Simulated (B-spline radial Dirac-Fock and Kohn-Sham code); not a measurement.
**Auger decay of the 4s hole in Cm⁺**

System: the Cm⁺ ion, [Rn] 5f7 7s2.

The computed values come from a radial B-spline solver: independent-particle rates on relativistic LDA orbitals of the hole state (multipoles up to L = 3, Coulomb Auger matrix elements, transition energies from Dirac-Fock). Kinetic energies are configuration averages from the vacuum level; the two-hole energies are estimated from single-hole states.

```tsv
transition	kinetic energy (eV)	width (meV)	share (%)
N1-N2O4	15.57	1410	9.2
N1-N2O5	26.65	2210	14.4
N1-N3O1	46.76	800	5.2
N1-N3O2	122.2	994	6.5
N1-N2O6	147.2	437	2.9
N1-N2O7	148.7	479	3.1
N1-N3O3	197.2	811	5.3
N1-N3O4	310.8	692	4.5
N1-N3O5	322.3	860	5.6
N1-N4O1	335.7	337	2.2
N1-N5O1	389.3	467	3.1
N1-N6N7	672.2	327	2.1
N1-N7N7	687.4	289	1.9
N1-N6O1	771.6	402	2.6
N1-N7O1	785.6	519	3.4
N1-N7O3	935.9	276	1.8
```

Coster-Kronig rates are the weakest part of this model and often come out 1.5 to 2.5 times too large. The listed channels hold 74 % of the non-radiative rate. Summed by principal shells, of 15.3 eV in all: NNO 79.5 %, NNP 9.1 %, NNN 7.4 %, NOO 2.8 %, NNQ 0.6 %, NOP 0.5 %.
